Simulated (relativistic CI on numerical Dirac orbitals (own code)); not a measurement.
Ts CVI: computed level list

These numbers are calculated, not measured: Dirac-Coulomb-Breit CI, orbitals from a KLI potential per configuration, model QED (radiative potential, 1s self-energy scaled to tabulated hydrogen-like ionisation energies up to Z = 110 and extrapolated), unscaled Slater integrals (own radial code, finite nucleus).

Configuration list (outside the closed core [Ne]): 3s2, 3s 3p, 3p2, 3s 3d, 3d2, 3p 3d, 3p 4s, 3s 4s, 3d 4s, 3s 4p, 3s 4d, 3s 4f, 3s 5s, 3s 5p, 4s2, 3s 5d. Levels of other configurations are missing.

```tsv
No.	Configuration	Term	J	E (10³ cm⁻¹)	%	Next component (%)	Landé g	Lifetime (s)
1	3s2	1S	0	0	99			
2	3s 3p	3P°	0	2117	100			
3	3s 3p	3P°	1	2368	68	32 1P°	1.278	2.75e-11
4	3p2	3P	0	5118	67	33 1S		4.16e-12
5	3s 3p	3P°	2	34023	100		1.456	3.34e-12
6	3s 3p	1P°	1	34552	68	32 3P°	1.127	2.91e-15
7	3p2	1D	2	36661	50	25 3P	1.102	2.21e-14
8	3p2	3P	1	36749	99		1.462	4.06e-15
9	3s 3d	3D	1	37083	100		0.470	4.66e-15
10	3s 3d	3D	2	37375	50	25 1D	1.081	2.42e-15
11	3p 3d	3F°	2	39320	75	20 1D°	0.721	4.44e-12
12	3p 3d	3D°	1	39934	50	33 1P°	0.799	3.72e-15
13	3s 3d	3D	3	42520	100		1.294	2.49e-13
14	3s 3d	1D	2	42775	63	37 3D	1.030	1.50e-13
15	3p 3d	3P°	2	45106	48	35 3D°	1.257	2.29e-13
16	3p 3d	3F°	3	45164	46	32 1F°	1.072	2.56e-13
17	3p2	3P	2	68753	66	34 1D	1.293	1.96e-15
18	3p2	1S	0	69050	67	33 3P		1.98e-15
19	3p 3d	3D°	2	71490	53	21 1D°	1.022	2.20e-15
20	3p 3d	3F°	3	71616	53	39 1F°	1.033	2.27e-15
21	3p 3d	3P°	1	71637	55	39 3D°	1.037	2.18e-15
22	3p 3d	3P°	0	71647	100			2.17e-15
23	3d2	3F	2	74392	69	27 1D	0.754	2.50e-15
24	3d2	3P	0	74809	62	38 1S		2.42e-15
25	3p 3d	3F°	4	76777	100		1.213	4.04e-15
26	3p 3d	1D°	2	76943	45	43 3P°	1.181	3.85e-15
27	3p 3d	3D°	3	77182	69	29 1F°	1.196	3.89e-15
28	3p 3d	1P°	1	77375	61	29 3P°	1.058	3.74e-15
29	3d2	3F	3	79783	100		1.046	4.92e-15
30	3d2	3P	2	79946	50	25 1D	1.133	4.80e-15
31	3d2	1G	4	79976	78	22 3F	1.017	5.05e-15
32	3d2	3P	1	80052	100		1.467	4.74e-15
33	3d2	3F	4	85292	78	22 1G	1.160	1.23e-13
34	3d2	1D	2	85457	48	45 3P	1.168	1.10e-13
35	3d2	1S	0	85844	62	38 3P		5.80e-14
36	3s 4s	3S	1	86751	100		1.956	1.25e-15
37	3s 4s	1S	0	87032	100			1.28e-15
38	3s 4p	3P°	0	87863	100			4.02e-15
39	3s 4p	3P°	1	87873	67	33 1P°	1.288	1.36e-15
40	3p 4s	3P°	0	89279	100			1.60e-15
41	3p 4s	3P°	1	89301	67	33 1P°	1.288	1.40e-15
42	3s 4p	3P°	2	100706	100		1.469	6.38e-15
43	3s 4p	1P°	1	100786	67	33 3P°	1.154	4.64e-15
44	3s 4d	3D	1	101833	100		0.487	1.62e-15
45	3s 4d	3D	2	101839	61	39 1D	1.070	1.60e-15
46	3s 4d	3D	3	104175	100		1.307	1.14e-15
47	3s 4d	1D	2	104202	61	39 3D	1.052	1.13e-15
48	3s 4f	3F°	2	104732	100		0.653	5.08e-16
49	3s 4f	3F°	3	104764	62	38 1F°	1.025	5.05e-16
50	3s 4f	3F°	4	105741	100		1.226	5.49e-16
51	3s 4f	1F°	3	105818	62	38 3F°	1.017	5.51e-16
52	3p 4s	3P°	2	121335	100		1.463	1.38e-15
53	3p 4s	1P°	1	121407	67	33 3P°	1.125	8.75e-16
54	3d 4s	3D	1	124058	100		0.458	1.03e-15
55	3d 4s	3D	2	124074	61	39 1D	1.063	1.04e-15
56	3s 5s	3S	1	124239	100		1.962	1.68e-15
57	3s 5s	1S	0	124341	100			1.74e-15
58	3s 5p	3P°	0	124771	100			2.79e-15
59	3s 5p	3P°	1	124775	67	33 1P°	1.294	1.65e-15
60	3d 4s	3D	3	129551	100		1.298	1.29e-15
61	3d 4s	1D	2	129591	60	39 3D	1.029	1.31e-15
62	3s 5p	3P°	2	131138	100		1.475	8.65e-15
63	3s 5p	1P°	1	131169	67	33 3P°	1.164	5.37e-15
64	3s 5d	3D	1	131684	100		0.497	2.03e-15
65	3s 5d	3D	2	131687	61	39 1D	1.076	2.02e-15
66	3s 5d	3D	3	132888	100		1.313	1.55e-15
67	3s 5d	1D	2	132902	61	39 3D	1.061	1.53e-15
68	4s2	1S	0	174245	100			6.35e-16
```

Energies count from the lowest computed level; ° marks odd parity; lifetimes are radiative, by E1, M1, E2, M2 decay to levels of this space only; some are left blank where a channel outside the calculation adds to the decay or the decay crosses a small, uncertain gap.

The mean weight of the leading LS term, summed over parents, in these 68 levels is 78 %, and that of the leading jj configuration (from the same eigenvectors) 99 %, so jj coupling describes them better and the LS labels are nominal.

At this charge energies of transitions that change n are usually good to better than 1 %, and those within a shell (Δn = 0) to a few per cent.

LS names give the leading component of a level, which can be under half, so a name can repeat, a term be missing and a line seem to break the LS rules.

The run behind this needed 1.2 s of wall time on one thread (processor not recorded).
